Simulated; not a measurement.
The numbers below are computed, except where a source is named.
All-electron atom: U73+ in [Ar] 3d1 (the NIST ground configuration).

Code: a radial shooting solver on a logarithmic mesh with Libxc functionals. Model: Dirac Kohn-Sham, PBE, spin-unpolarised, spherical densities, finite nucleus; open shells fill j = l - 1/2 first; Fermi nuclear charge, rms radius 5.8571 fm.

Energy parts (hartree):
total: -21715.9073
kinetic: 27730.8966
electron-nucleus: -51338.8532
Hartree: 2142.0193
exchange-correlation: -249.9700

Orbitals (lengths in bohr, moments of r in powers of bohr; r(max) is where P^2 peaks; r(90%) holds 90 % of the orbital's charge):
orbital  occ.  eigenvalue (hartree)    r(max)  <1/r>  r(90%)
1s1/2       2             -4477.594  0.008130  122.4  0.0253
2s1/2       2             -1015.363   0.04842  31.20  0.0887
2p1/2       2             -989.9350   0.03453  31.12  0.0768
2p3/2       4             -847.3112   0.04335  22.97  0.0899
3s1/2       2             -395.8853    0.1326  12.07   0.205
3p1/2       2             -385.9833    0.1222  11.98   0.196
3p3/2       4             -348.4456    0.1380  9.764   0.216
3d3/2       1             -335.2649    0.1046  9.620   0.190
3d5/2       0             -327.1553    0.1088  9.171   0.195

The highest occupied level is 3d3/2 at -9123.0 eV. For comparison, the ionisation energy in NIST's Atomic Spectra Database is 9210 eV (theoretical). In exact Kohn-Sham theory the highest level is minus the ionisation energy; the functional's error, spin-orbit coupling or QED terms that a run lacks, the filling of open shells and the uncertainty of a tabulated value can all part the two. The electron density at the nucleus is 6.099e+06 e/bohr^3.

Beside tabulated values, note that spin-unpolarised runs miss the spin-polarisation part of the exchange energy of open shells.

Run time: the calculation behind this took 0.09 s of wall time on one thread (processor not recorded).
